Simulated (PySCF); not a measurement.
Order these species by their calculated properties.

Species are written as SMILES; each is one conformer at its optimised geometry, gas phase (atoms past krypton carry core potentials, spin–orbit coupling is left out). Electronic properties by PySCF.

Dipoles, sizes and rotational constants follow the conformer. The torsions of the flexible species, by atom-mapped SMILES:
- `[H]/[N:1]=[CH:2]\[c:3]1[cH:4][cH:5][cH:6][cH:7][cH:8]1`: N1–C2–C3–C4 0°
- `[CH2:1]=[C:2]([F:3])[C:4]1=[CH:5][CH2:6]1`: C1–C2–C4–C5 180°
- `[CH2:1]=[CH:2]/[CH:3]=[CH:4]/[CH:5]=[CH:6]/[C:7]#[N:8]`: C1–C2–C3–C4 180°, C3–C4–C5–C6 180°
- `[CH2:1]=[N:2][c:3]1[cH:4][cH:5][cH:6][cH:7][cH:8]1`: C1–N2–C3–C4 44°
- `[F:1][CH2:2][GeH2:3][F:4]`: F1–C2–Ge3–F4 180°

Question: Rank by HOMO–LUMO gap, highest first (B3LYP/def2-SVPD at PBE0-D3(BJ)/def2-SVP geometries).
A. `[H][In]([H])[N]=C=O`
B. `C#C[C@@H]1C[C@@H]1F`
C. `C=C1C(C)=C1F`
D. `C(/c1ccccc1)=N/[H]`
E. `[CH3][Mo]([CH3])([CH3])([CH3])=[NH]`
F. `[BiH3]`
G. `C=C[Si](I)(C=C)C=C`

Answer: B (7.34 eV), F (7.00 eV), G (6.21 eV), C (5.59 eV), D (5.43 eV), A (5.17 eV), E (4.05 eV).

Q: By how much do the two ends of that ranking differ?

A: By 3.29 eV, between `C#C[C@@H]1C[C@@H]1F` and `[CH3][Mo]([CH3])([CH3])([CH3])=[NH]`.

Question: Rank by HOMO energy, lowest first (B3LYP/def2-SVPD at PBE0-D3(BJ)/def2-SVP geometries).
A. `C=C1C(C)=C1F`
B. `[H][In]([H])[N]=C=O`
C. `[H][Bi]([H])[H]`
D. `[CH3][Mo]([CH3])([CH3])([CH3])=[NH]`
E. `[H]/N=C\c1ccccc1`

Answer: B (-7.64 eV), C (-7.52 eV), E (-7.22 eV), D (-6.67 eV), A (-5.78 eV).

Q: By how much do the two ends of that ranking differ?

A: By 1.86 eV, between `C=C1C(C)=C1F` and `[H][In]([H])[N]=C=O`.

Question: Rank by lowest singlet excitation, highest first (TDDFT B3LYP/def2-SVPD at PBE0-D3(BJ)/def2-SVP geometries).
A. `[H][Bi]([H])[H]`
B. `[H][In]([H])[N]=C=O`
C. `[CH3][Mo]([CH3])([CH3])([CH3])=[NH]`
D. `C=C[Si](I)(C=C)C=C`
E. `[H]/N=C\c1ccccc1`
F. `C=C1C(C)=C1F`

Answer: A (6.14 eV), D (5.40 eV), F (4.80 eV), E (4.45 eV), B (4.18 eV), C (2.78 eV).

Question: Rank by dipole moment, highest first (CAM-B3LYP/def2-SVPD at PBE0-D3(BJ)/def2-SVP geometries).
A. `CB(C)C`
B. `C=C(F)C1=CC1`
C. `C=C/C=C/C=C/C#N`
D. `c1c(cccc1)N=C`

Answer: C (5.49 D), D (1.54 D), B (1.16 D), A (0.03 D).

Q: Give the two extremes of that set in atomic units.

A: `CB(C)C`: 0.01 au; `C=C/C=C/C=C/C#N`: 2.16 au.

Question: Rank by smallest rotational constant, highest first (PBE0-D3(BJ)/def2-SVP).
A. `[NH2][Ni][NH2]` [triplet]
B. `O=C=[N][InH2]`
C. `C#C[C@@H]1C[C@@H]1F`
D. `F[CH2][GeH2][F]`
E. `[H]/N=C\c1ccccc1`
F. `C=C(F)C1=CC1`

Answer: A (4.391 GHz), C (2.284 GHz), D (2.232 GHz), F (2.049 GHz), B (1.311 GHz), E (1.196 GHz).

Question: Rank by vertical ionisation energy, highest first (ΔSCF B3LYP/def2-SVPD at PBE0-D3(BJ)/def2-SVP geometries).
A. `C#C[C@@H]1C[C@@H]1F`
B. `[H][Bi]([H])[H]`
C. `O=C=[N][InH2]`
D. `[H]/N=C\c1ccccc1`
E. `C=C1C(C)=C1F`

Answer: B (10.10 eV), C (9.97 eV), A (9.52 eV), D (9.19 eV), E (8.08 eV).

Q: Give the two extremes of that set in kJ/mol.

A: `C=C1C(C)=C1F`: 780 kJ/mol; `[H][Bi]([H])[H]`: 975 kJ/mol.

Wall times: PBE0-D3(BJ)/def2-SVP geometry optimisation (6 runs, 6 to 15 atoms), 11 to 80 s each; TDDFT B3LYP/def2-SVPD (7 runs, 4 to 19 atoms), 3.5 s to 7.1 min each; TDDFT CAM-B3LYP/def2-SVPD (4 runs, 11 to 15 atoms), 50 s to 4 min each. They ran on one thread of various AMD EPYC, Arm Neoverse and Intel Xeon processors (where recorded). The times give a sense of scale, and aren't a controlled comparison. Some hosts were shared with other jobs, which can slow a run.
